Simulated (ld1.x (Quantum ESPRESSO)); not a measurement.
**PBE ultrasoft dataset for Hg, fully relativistic all-electron reference.**

ld1.x (Quantum ESPRESSO) 7.5 input, shortened:

```
&input
   title='Hg', zed=80., rel=2, dft='PBE', iswitch=3,
   config='[Xe] 4f14 5d10 6s2 6p0', rel_dist='average'
 /
 &inputp
   pseudotype=3, tm=.true., lloc=-1, rcloc=1.40,
   nlcc=.true.,
   which_augfun='PSQ', rmatch_augfun_nc=.true.
 /
6
5S  1  0   2.00   0.00  1.15  1.50  0.0
6S  2  0   2.00   0.00  1.15  1.50  0.0
5P  2  1   6.00   0.00  1.60  1.80  0.0
6P  3  1   0.00   0.00  1.60  1.80  0.0
5D  3  2  10.00   0.00  0.35  0.45  0.0
5D  3  2   0.00  -0.25  0.35  0.45  0.0
 &test
   configts(1)='5s2 5p6 5d10 6s2 6p0'
 /
```

Open shells are filled in proportion to 2j + 1 (rel_dist='average').

Problem. Is a potential produced?

Solution. No. ld1.x (Quantum ESPRESSO) 7.5 stopped with "chargeps: negative rho": the pseudo-density turned negative during the self-consistent test, most likely because a state had been found with a wrong node count and its wave set to zero before. The 5d radius of 0.45 bohr lies inside the outermost node of the all-electron wave at 0.55 bohr. Before that it printed "Warning: n=3, l=2 expected 0 nodes, found 1".

Cost: the run behind this lasted 0.19 s of wall time on one thread (processor not recorded).
